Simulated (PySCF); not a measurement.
A series of related molecules.

All values: PBE0/pcSseg-1 (PySCF) at GFN2-xTB geometries, gas phase, one conformer each.

(1) Rank by LUMO energy, highest first.
A. `C#C[Si@@H]1C=C(C(=C)C)[SiH2]O1`
B. `[H]/N=C\C1=C[Si@@H](C#C)O[SiH2]1`
C. `[Si@@H]1(C#C)O[SiH2]C(N=C)=C1`
D. `C#C[Si@@H]1C=C(CCl)[SiH2]O1`
E. `C#C[Si@H]1C=C(O[SiH3])[SiH2]O1`
F. `C#C[Si@@H]1C=C(COC)[SiH2]O1`

## Answers

(1) E (-0.55 eV), F (-0.74 eV), C (-0.87 eV), D (-1.14 eV), A (-1.44 eV), B (-1.96 eV).

All values together:

| SMILES | change | formula | μ (D) | HOMO (eV) | LUMO (eV) | lowest IAO charge (e) | highest IAO charge (e) | lowest Hirshfeld charge (e) | highest Hirshfeld charge (e) |
| --- | --- | --- | --- | --- | --- | --- | --- | --- | --- |
| C#C[Si@H]1C=C[SiH2]O1 | parent | C4H6OSi2 | 1.52 | -8.16 | -0.88 | -0.891 (O) | +1.137 (Si) | -0.317 (O) | +0.434 (Si) |
| C#C[Si@@H]1C=C(C(=C)C)[SiH2]O1 | H on C replaced by isopropenyl | C7H10OSi2 | 2.13 | -7.13 | -1.44 | -0.888 (O) | +1.143 (Si) | -0.317 (O) | +0.432 (Si) |
| C#C[Si@H]1C=C(CO)[SiH2]O1 | H on C replaced by CH2OH | C5H8O2Si2 | 2.22 | -7.84 | -0.94 | -0.892 (O) | +1.143 (Si) | -0.318 (O) | +0.432 (Si) |
| C#C[Si@@H]1C=C(SC)[SiH2]O1 | H on C replaced by SCH3 | C5H8OSSi2 | 2.40 | -6.57 | -0.70 | -0.889 (O) | +1.146 (Si) | -0.316 (O) | +0.431 (Si) |
| C#C[Si@@H]1C=C(COC)[SiH2]O1 | H on C replaced by CH2OCH3 | C6H10O2Si2 | 3.33 | -7.52 | -0.74 | -0.894 (O) | +1.144 (Si) | -0.320 (O) | +0.429 (Si) |
| C#C[Si@H]1C=C(C(C)C)[SiH2]O1 | H on C replaced by iPr | C7H12OSi2 | 2.11 | -7.80 | -0.64 | -0.889 (O) | +1.139 (Si) | -0.317 (O) | +0.430 (Si) |
| C#C[Si@H]1C=C(O[SiH3])[SiH2]O1 | H on C replaced by OSiH3 | C4H8O2Si3 | 1.89 | -7.43 | -0.55 | -0.894 (O) | +1.155 (Si) | -0.317 (O) | +0.433 (Si) |
| C#C[Si@@H]1C=C(CCl)[SiH2]O1 | H on C replaced by CH2Cl | C5H7ClOSi2 | 2.51 | -8.19 | -1.14 | -0.890 (O) | +1.146 (Si) | -0.316 (O) | +0.438 (Si) |
| [H]/N=C\C1=C[Si@@H](C#C)O[SiH2]1 | H on C replaced by CH=NH | C5H7NOSi2 | 2.05 | -7.73 | -1.96 | -0.886 (O) | +1.146 (Si) | -0.314 (O) | +0.441 (Si) |
| C#C[Si@H]1C=C(OC=O)[SiH2]O1 | H on C replaced by OCHO | C5H6O3Si2 | 2.89 | -7.93 | -1.32 | -0.905 (O) | +1.166 (Si) | -0.324 (O) | +0.435 (Si) |
| C#C[Si@H]1C=C(N=C)[SiH2]O1 | H on C replaced by N=CH2 | C5H7NOSi2 | 2.51 | -6.82 | -0.87 | -0.891 (O) | +1.144 (Si) | -0.316 (O) | +0.431 (Si) |
| C#C[Si@@H]1C=C(C)[SiH2]O1 | H on C replaced by CH3 | C5H8OSi2 | 1.92 | -7.81 | -0.64 | -0.891 (O) | +1.138 (Si) | -0.318 (O) | +0.430 (Si) |

Conformers: `[CH:1]#[C:2][Si@@H:3]1[CH:4]=[C:5]([C:6](=[CH2:7])[CH3:8])[SiH2:9][O:10]1` with C4–C5–C6–C7 179°; `[CH:1]#[C:2][Si@H:3]1[CH:4]=[C:5]([CH2:6][OH:7])[SiH2:8][O:9]1` with C4–C5–C6–O7 158°, C5–C6–O7–H -62°; `[CH:1]#[C:2][Si@@H:3]1[CH:4]=[C:5]([S:6][CH3:7])[SiH2:8][O:9]1` with C4–C5–S6–C7 -1°; `[CH:1]#[C:2][Si@@H:3]1[CH:4]=[C:5]([CH2:6][O:7][CH3:8])[SiH2:9][O:10]1` with C4–C5–C6–O7 177°, C5–C6–O7–C8 177°; `[CH:1]#[C:2][Si@H:3]1[CH:4]=[C:5]([CH:6]([CH3:7])[CH3:8])[SiH2:9][O:10]1` with C4–C5–C6–C7 125°; `[CH:1]#[C:2][Si@H:3]1[CH:4]=[C:5]([O:6][SiH3:7])[SiH2:8][O:9]1` with C4–C5–O6–Si7 1°; `[CH:1]#[C:2][Si@@H:3]1[CH:4]=[C:5]([CH2:6][Cl:7])[SiH2:8][O:9]1` with C4–C5–C6–Cl7 124°; `[H]/[N:7]=[CH:6]\[C:5]1=[CH:4][Si@@H:3]([C:2]#[CH:1])[O:9][SiH2:8]1` with C4–C5–C6–N7 180°; `[CH:1]#[C:2][Si@H:3]1[CH:4]=[C:5]([O:6][CH:7]=[O:8])[SiH2:9][O:10]1` with C4–C5–O6–C7 180°, C5–O6–C7–O8 0°; `[CH:1]#[C:2][Si@H:3]1[CH:4]=[C:5]([N:6]=[CH2:7])[SiH2:8][O:9]1` with C4–C5–N6–C7 87°.

Task: Give the shifts from the parent, `C#C[Si@H]1C=C[SiH2]O1`.

Result: 
```
                          SMILES  change in μ (D)  change in HOMO (eV)  change in LUMO (eV)
  C#C[Si@@H]1C=C(C(=C)C)[SiH2]O1            +0.61                +1.03                -0.56
       C#C[Si@H]1C=C(CO)[SiH2]O1            +0.70                +0.32                -0.06
      C#C[Si@@H]1C=C(SC)[SiH2]O1            +0.88                +1.59                +0.18
     C#C[Si@@H]1C=C(COC)[SiH2]O1            +1.81                +0.64                +0.14
    C#C[Si@H]1C=C(C(C)C)[SiH2]O1            +0.59                +0.36                +0.24
  C#C[Si@H]1C=C(O[SiH3])[SiH2]O1            +0.37                +0.73                +0.33
     C#C[Si@@H]1C=C(CCl)[SiH2]O1            +0.99                -0.03                -0.26
[H]/N=C\C1=C[Si@@H](C#C)O[SiH2]1            +0.53                +0.43                -1.08
     C#C[Si@H]1C=C(OC=O)[SiH2]O1            +1.37                +0.23                -0.44
      C#C[Si@H]1C=C(N=C)[SiH2]O1            +0.99                +1.34                +0.01
       C#C[Si@@H]1C=C(C)[SiH2]O1            +0.40                +0.35                +0.24
```

Timing: 12 timed runs behind this (PBE0/pcSseg-1 NMR shielding; inputs of 13 to 22 atoms) needed 30 s to 1.7 min of wall time each (median 65 s), on one thread of Arm Neoverse N1 or Arm Neoverse V2. The hosts were shared with other jobs, which can slow a run.
